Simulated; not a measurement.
Results of a calculation; reference values are marked as such.
The bohrium ion Bh88+, 19 electrons, occupied as [Ar] 4s1 (not the ground configuration). Level of theory: scalar-relativistic Kohn-Sham, LDA (Slater exchange, Perdew-Wang correlation), spin-polarised, spherical densities, point nucleus; open shells are filled with parallel spins first (spin-orbit coupling, left out, can overturn this in heavy ions) (a radial shooting solver on a logarithmic mesh with Libxc functionals).

Radial electron density D(r) = 4 pi r^2 rho(r):

r (bohr)  D(r) (e/bohr)  spin D(r)
0.001179          62.64      0.410
0.001487          78.07      0.496
0.001875          95.56      0.583
0.002365          114.3      0.660
0.002958          132.4      0.708
0.003731          148.8      0.708
0.004705          160.4      0.636
0.005934          164.6      0.481
0.007483          160.4      0.264
0.009362          150.2     0.0663
0.01181           139.7    0.00227
0.01489           138.7      0.224
0.01878           154.6      0.753
0.02349           182.0       1.31
0.02963           203.4       1.40
0.03736           192.8      0.725
0.04712           146.0     0.0116
0.05942           95.86      0.702
0.07434           80.66       2.44
0.09375           91.49       2.45
0.1182            84.90      0.259
0.1491            51.37       1.33
0.188             22.28       5.95
0.2352            9.192       6.36
0.2967            2.815       2.62
0.3741           0.4096      0.405
0.4718          0.02052     0.0205
0.595         0.0002709   0.000271

D(r) has 3 maxima, at r = 0.00593, 0.0313, 0.101 bohr, and minima at 0.0135, 0.0726 bohr, inside which lie 1.81, 10.35 electrons.

Run time: the calculation behind this needed 0.15 s on one thread (processor not recorded).
